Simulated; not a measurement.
Reactions of C2H8Si2, SMILES `C=C[SiH2][SiH3]`.

Computed with an electronic-structure code on PBE0-D4/def2-TZVP structures; ΔE is electronic, products minus reactants. CBS: MP2 limit from def2 TZ/QZ plus the TZ coupled-cluster correction, frozen cores. This one scheme is used for every species. def2 core potentials past Kr. For Ge, Sn outer-core shells are correlated without core-valence functions, which leaves a few kJ/mol of doubt a bond. Scalar relativity is left out up to krypton. One conformer a species, not always the lowest.

| reaction | HF/CBS(def2) (kcal/mol) | CCSD(T)/CBS(def2) (kcal/mol) |
| --- | --- | --- |
| `C=C[SiH2][SiH3]` + `[OH][GeH]([F])[SH]` → `C=C[SiH2][SiH2]S` + `[OH][GeH2][F]` | 1.0 | -0.9 |
| `C=C[SiH2][SiH3]` → `C=C([SiH3])[SiH3]` | -1.7 | -0.7 |
| `C=C[SiH2][SiH3]` + `OCF` → `FCO[SiH2][SiH3]` + ethylene | -21.2 | -17.8 |
| `C=C[SiH2][SiH3]` + `BN` → `BN[SiH2]C=C` + SiH₄ | -15.0 | -10.9 |
| `C=C[SiH2][SiH3]` + `[OH][SnH3]` → `[SiH3][SiH2][O][SnH3]` + ethylene | -29.5 | -24.4 |
| `C=C[SiH2][SiH3]` + `BC(=C)O` → `C=C(O)B[SiH3]` + `C=C[SiH3]` | 4.7 | 3.8 |
| `C=C[SiH2][SiH3]` + `B[CH](F)[GeH3]` → `BC(F)[SiH2][SiH3]` + `C=[CH][GeH3]` | 2.0 | 2.2 |
| `C=C[SiH2][SiH3]` + `O[SiH2]O[SiH2][SiH3]` → `C=C[SiH2][SiH2]O` + `[SiH3]O[SiH2][SiH3]` | 7.7 | 8.7 |
| `C=C[SiH2][SiH3]` + H₂O → `O[SiH2][SiH3]` + ethylene | -23.3 | -17.7 |
| `C=C[SiH2][SiH3]` + `FCCCCl` → `C=C[SiH2][SiH2]Cl` + `CCCF` | -37.1 | -35.6 |

Largest T1 diagnostic: 0.014, for `[SiH3][SiH2][O][SnH3]`.

Wall-clock times of runs on species here (3 to 13 atoms): PBE0-D4/def2-TZVP relaxation (27 runs), 0.8 s to 3.1 min each; PBE0-D4/def2-TZVP vibrational analysis (17 runs), 0.8 s to 6.5 min each. They ran on 2 to 4 threads of various AMD EPYC, Arm Neoverse and Intel Xeon processors (where recorded). Some hosts were shared with other jobs. The program was a development build.
